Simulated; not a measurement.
Results of a calculation; reference values are marked as such.
Ionisation ladder of berkelium, from Bk44+ to Bk65+. Each ion is in the ground configuration listed by NIST, and IE = E(next ion) - E(this ion). Code: a radial shooting solver on a logarithmic mesh with Libxc functionals. Model: Dirac Kohn-Sham, PBE, spin-unpolarised, spherical densities, finite nucleus; open shells fill j = l - 1/2 first; Fermi nuclear charge, rms radius 5.82 fm (estimated from 0.836 A^(1/3) + 0.57 fm).

species      configuration  E (hartree)  IE, Delta-SCF (eV)  <r> HOMO (bohr)  IE, NIST (eV)    kind  error (eV)
Bk44+        [Kr] 4d10 4f7  -31027.8124              2180.7            0.290           2140  theory       +40.7
Bk45+        [Kr] 4d10 4f6  -30947.6748              2279.2            0.283           2240  theory       +39.2
Bk46+        [Kr] 4d10 4f5  -30863.9149              2359.1            0.281           2320  theory       +39.1
Bk47+        [Kr] 4d10 4f4  -30777.2178              2440.1            0.278           2410  theory       +30.1
Bk48+        [Kr] 4d10 4f3  -30687.5462              2522.0            0.276           2490  theory       +32.0
Bk49+        [Kr] 4d10 4f2  -30594.8630              2605.0            0.274           2580  theory       +25.0
Bk50+        [Kr] 4d10 4f1  -30499.1315              2688.9            0.272           2670  theory       +18.9
Bk51+            [Kr] 4d10  -30400.3154              3082.8            0.298           3080  theory        +2.8
Bk52+             [Kr] 4d9  -30287.0238              3160.1            0.296           3154  theory        +6.1
Bk53+             [Kr] 4d8  -30170.8928              3237.9            0.294           3232  theory        +5.9
Bk54+             [Kr] 4d7  -30051.9017              3316.3            0.293           3315  theory        +1.3
Bk55+             [Kr] 4d6  -29930.0299              3395.2            0.291           3393  theory        +2.2
Bk56+             [Kr] 4d5  -29805.2573              3474.7            0.290           3469  theory        +5.7
Bk57+             [Kr] 4d4  -29677.5643              3634.8            0.281           3630  theory        +4.8
Bk58+             [Kr] 4d3  -29543.9875              3717.4            0.279           3709  theory        +8.4
Bk59+             [Kr] 4d2  -29407.3770              3800.4            0.278           3797  theory        +3.4
Bk60+             [Kr] 4d1  -29267.7136              3884.0            0.277           3877  theory        +7.0
Bk61+                 [Kr]  -29124.9786              4210.1            0.289           4202  theory        +8.1
Bk62+    [Ar] 3d10 4s2 4p5  -28970.2588              4290.1            0.288           4281  theory        +9.1
Bk63+    [Ar] 3d10 4s2 4p4  -28812.5994              4370.3            0.287           4365  theory        +5.3
Bk64+    [Ar] 3d10 4s2 4p3  -28651.9945              4450.5            0.286           4445  theory        +5.5
Bk65+    [Ar] 3d10 4s2 4p2  -28488.4402              4963.1            0.259           4940  theory       +23.1

Reference values: NIST Atomic Spectra Database (exp. = measured, semi-emp. = semi-empirical, theory = theoretical value adopted there). The ionisation energy per charge of the ion left behind rises most, in proportion, at Bk51+ ([Kr] 4d10), from 52.724 to 59.285 eV. Spin polarisation and multiplet splitting are left out, so open shells lie too high by an amount that depends on their filling.

Beside tabulated values, note that spin-unpolarised runs miss the spin-polarisation part of the exchange energy of open shells.

Timing: 23 timed runs behind this took 0.09 to 0.13 s of wall time each (median 0.1 s), on one thread (processor not recorded).
